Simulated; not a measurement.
Isolated molecules relaxed with PBE0-D4/def2-TZVP; ΔE leaves out vibrations. CBS: MP2 limit from def2 TZ/QZ plus the TZ coupled-cluster correction, frozen cores. This one scheme is used for every species. DFT in def2-TZVPP. One conformer a species, not always the lowest.

Consider the redistribution: `C=C[SiH](O)O[SiH2]O` + `CCB(Cl)Cl` → `C[SiH](O)O[SiH2]O` + `C=CCB(Cl)Cl`.

`C=C[SiH](O)O[SiH2]O`:

Cartesian coordinates in Å:
```
C -1.099 0.241 2.166
C -1.713 0.267 0.986
Si -0.832 0.645 -0.590
O -1.124 -0.617 -1.615
O 0.769 0.788 -0.301
Si 2.111 -0.148 -0.366
O 1.965 -1.314 -1.508
H -1.626 0.019 3.090
H -0.035 0.441 2.257
H -2.782 0.061 0.953
H -1.290 1.904 -1.228
H -1.060 -0.431 -2.554
H 2.310 -0.736 0.985
H 3.267 0.681 -0.763
H 1.137 -1.801 -1.513
```

`CCB(Cl)Cl`:

Cartesian coordinates in Å:
```
C 0.013 -1.251 0.184
C -0.447 0.097 -0.350
B 0.360 1.358 0.080
Cl 1.747 1.271 1.142
Cl -0.117 2.940 -0.505
H -0.012 -1.275 1.276
H 1.038 -1.470 -0.120
H -0.625 -2.058 -0.182
H -1.493 0.290 -0.077
H -0.464 0.098 -1.448
```

`C[SiH](O)O[SiH2]O`:

Cartesian coordinates in Å:
```
C -0.836 2.027 1.125
Si 0.057 0.430 0.884
O -0.987 -0.789 1.226
O 0.581 0.295 -0.674
Si 0.574 -0.909 -1.769
O 0.578 -2.376 -1.008
H -1.714 2.078 0.477
H -0.184 2.872 0.891
H -1.168 2.128 2.161
H 1.269 0.339 1.741
H -0.712 -1.671 0.963
H -0.671 -0.870 -2.564
H 1.783 -0.773 -2.618
H 1.429 -2.781 -0.835
```

`C=CCB(Cl)Cl`:

```xyz
11

C    -0.107   -1.713   -0.628
C     0.514   -0.728    0.005
C    -0.174    0.341    0.806
B    -0.110    1.663   -0.027
Cl   -1.496    2.243   -0.917
Cl    1.384    2.568   -0.142
H     0.443   -2.445   -1.207
H    -1.186   -1.826   -0.585
H     1.595   -0.643   -0.071
H     0.346    0.481    1.759
H    -1.209    0.056    1.006
```

```json
{"level": "PBE-D4", "ΔE (kJ/mol)": "-16.5"}
{"level": "B2PLYP", "ΔE (kJ/mol)": "-14.9"}
{"level": "PBE", "ΔE (kJ/mol)": "-17.6"}
{"level": "HF/def2-QZVPP", "ΔE (kJ/mol)": "-10.1"}
```

Question: What does CCSD(T)/CBS give? (Best estimate.)

Answer: The calculation gave: -13.2 kJ/mol. The listed levels differ from it by -3.3, -1.7, -4.4, 3.1 kJ/mol.

Largest T1 diagnostic among the species: 0.012.

In def2-TZVPP, CCSD(T) changes the Hartree–Fock value by −3.5 kJ/mol (the triples alone add −0.6 kJ/mol) and MP2 changes it by −6.2 kJ/mol.

CCSD(T)/CBS has its own doubt, a few kJ/mol and more with outer-core shells, so smaller differences from it don't rank the levels.

Wall times of runs on species here (10 to 15 atoms): PBE-D4/def2-TZVPP single point (4 runs), 2.5 to 3.9 s each on 2 to 4 threads, plus one NVIDIA H100 GPU for 2 of the runs; MP2/def2-QZVPP single point (3 runs), 6.5 to 23 s each on 2 to 4 threads, plus one NVIDIA H100 GPU for 2 of the runs; PBE0-D4/def2-TZVP relaxation (4 runs), 32 s to 2.1 min each on 2 to 4 threads, plus one NVIDIA H100 GPU for 2 of the runs; PBE0-D4/def2-TZVP vibrational analysis (2 runs), 2.4 to 3.2 min each on 4 threads. They ran on various AMD EPYC and Arm Neoverse processors. The hosts and some GPUs were shared, and the program was a development build.
